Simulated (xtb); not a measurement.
ClCu, charge +2, singlet, geometry from GFN2-xTB of the parent state (such geometries of metal compounds can be far from the true shape) (a state made from the parent by changing its charge); GFN0-xTB (xtb).

Here is a job for xtb.
```
$ xtb mol.xyz --gfn 0 --chrg 2 --uhf 0 --json

# file mol.xyz
2

Cu    -0.00000000    -0.00000000    -0.75781346
Cl     0.00000000     0.00000000     1.29274060
```

Task: Predict the main parts of the log of this xtb run.

Result: 
```
   ID    Z sym.   atoms
    1   29 Cu     1
    2   17 Cl     2

           -------------------------------------------------
          |                Calculation Setup                |
           -------------------------------------------------

           -------------------------------------------------
          |                 G F N 0 - x T B                 |
           -------------------------------------------------

          ...................................................
          :                      SETUP                      :
          :.................................................:
          :  # basis functions                  20          :
          :  # atomic orbitals                  18          :
          :  # shells                            6          :
          :  # electrons                        16          :
          :  electronic temp.          300.0000000     K    :
          :  accuracy                    1.0000000          :
          :  -> integral cutoff          0.2500000E+02      :
          :  -> integral neglect         0.1000000E-07      :
          ...................................................

         :::::::::::::::::::::::::::::::::::::::::::::::::::::
         ::                     SUMMARY                     ::
         :::::::::::::::::::::::::::::::::::::::::::::::::::::
         :: total energy              -4.545313895812 Eh    ::
         :: gradient norm              0.052909651459 Eh/a0 ::
         :: HOMO-LUMO gap              0.059256778172 eV    ::
         ::.................................................::
         :: H0 energy                 -7.959435808394 Eh    ::
         :: repulsion energy           0.004795826858 Eh    ::
         :: electrostat energy         3.409496610295 Eh    ::
         :: -> Gsolv                   0.000000000000 Eh    ::
         ::    -> Gsasa                0.000000000000 Eh    ::
         ::    -> Gshift               0.000000000000 Eh    ::
         :: dispersion energy         -0.000170524571 Eh    ::
         :: short-range corr.          0.000000000000 Eh    ::
         :: add. restraining           0.000000000000 Eh    ::
         :: total charge               2.000000000000 e     ::
         :::::::::::::::::::::::::::::::::::::::::::::::::::::

           -------------------------------------------------
          |                Property Printout                |
           -------------------------------------------------

    * Orbital Energies and Occupations

         #    Occupation            Energy/Eh            Energy/eV
      -------------------------------------------------------------
         1        2.0000           -0.9436978             -25.6793
         2        2.0000           -0.4805744             -13.0771
         3        2.0000           -0.4574208             -12.4471
         4        2.0000           -0.4574208             -12.4471
         5        2.0000           -0.4144773             -11.2785
         6        2.0000           -0.4144773             -11.2785
         7        1.6654           -0.4054572             -11.0331
         8        1.6654           -0.4054572             -11.0331 (HOMO)
         9        0.6693           -0.4032796             -10.9738 (LUMO)
        10                         -0.2694204              -7.3313
        11                         -0.1076841              -2.9302
        12                         -0.1076841              -2.9302
        13                         -0.0499423              -1.3590
        14                         -0.0499423              -1.3590
        15                         -0.0496605              -1.3513
        16                         -0.0231285              -0.6294
        17                         -0.0231285              -0.6294
        18                          0.4550108              12.3815
      -------------------------------------------------------------
                  HL-Gap            0.0021776 Eh            0.0593 eV
             Fermi-level            0.0000000 Eh            0.0000 eV

     #   Z          covCN         q      C6AA      α(0)
     1  29 Cu       0.801     0.958   156.731    28.166
     2  17 Cl       0.801     1.042    71.575    12.932

 Mol. C6AA /au·bohr⁶  :        430.211007
 Mol. C8AA /au·bohr⁸  :      27632.375229
 Mol. α(0) /au        :         41.098075

Wiberg/Mayer (AO) data.
largest (>0.10) Wiberg bond orders for each atom

 ---------------------------------------------------------------------------
     #   Z sym  total        # sym  WBO       # sym  WBO       # sym  WBO
 ---------------------------------------------------------------------------
     1  29 Cu   0.897 --     2 Cl   0.897
     2  17 Cl   0.897 --     1 Cu   0.897
 ---------------------------------------------------------------------------

Topologies differ in total number of bonds
Writing topology from bond orders to xtbtopo.mol

 dipole moment from electron density (au)
     X       Y       Z
   0.0000  -0.0000  -4.7819  total (Debye):   12.154

           -------------------------------------------------
          | TOTAL ENERGY               -4.545313895812 Eh   |
          | GRADIENT NORM               0.052909651459 Eh/α |
          | HOMO-LUMO GAP               0.059256778172 eV   |
           -------------------------------------------------

normal termination of xtb
```
